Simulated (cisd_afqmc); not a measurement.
Input (AFQMC/CISD/def2-TZVPP; cisd_afqmc is a phaseless AFQMC code with CISD trial states that reads the integrals written by the unnamed code):

Unnamed-code input:
```python
import cisd_afqmc

open("ham.yaml", "w").write("""\
crystal:
  periodic: [false, false, false]
  atoms:
    - {symbol: Hf, position_ang: [0.00000000, -0.00000000, -0.00000000]}
    - {symbol: F, position_ang: [1.25643683, 0.88638475, -1.13015388]}
    - {symbol: F, position_ang: [0.92248138, -1.21415281, 1.14735360]}
    - {symbol: F, position_ang: [-1.25064938, -0.96346937, -1.07198979]}
    - {symbol: F, position_ang: [-0.92826883, 1.29123743, 1.05479008]}
basis:
  gaussian:
    orbitals: def2-TZVPP
magnetization: {spin_polarized: false}
correlation: {method: ccsd, electrons: outside_noble_gas, hamiltonian_folder: ham}
""")
rep = cisd_afqmc.dft("ham.yaml")
e_ccsd = rep["correlation"]["coupled_cluster"]["energy"]["hartree"]
out = cisd_afqmc.run("ham", e_ccsd, trial="CISD", walkers=1000, populations=1, threads=12, dt=0.005, steps=40, early=36, settle=10, least=100,
    cut=5e-5, rank_cut=2e-4, target=0.0007, seconds=1500, seed=4, memory=62639, gpu=True)
```

Output:

```
orbitals 172, occupied [16], factors 988 of 1195, rank of the doubles 790 of 2496
E(HF) = -445.777100
E(CCSD) on the cut factors = -446.892346, shift to the whole factors -0.000001
Energy of the trial state on the determinant = -446.892361
  tau behind 10.8 of longer steps, mean of the populations' last blocks
   2.0  -446.93162
   4.0  -446.93083
   6.0  -446.92903
   8.0  -446.92801
  10.0  -446.93044
  12.0  -446.93079
  14.0  -446.93033
  16.0  -446.93099
  18.0  -446.93221
  20.0  -446.92326
  22.0  -446.92833
  24.0  -446.93228
  26.0  -446.93248
  28.0  -446.93005
  30.0  -446.93029
blocks 144 (0 outliers left out), error by blocks joined: 1: 0.00041, 2: 0.00051, 4: 0.00058, 8: 0.00070
E(AFQMC/CISD) = -446.93003 +/- 0.00070
```

The error still grows at the longest joins of blocks, or few joins were possible, so the printed bar may be too narrow.
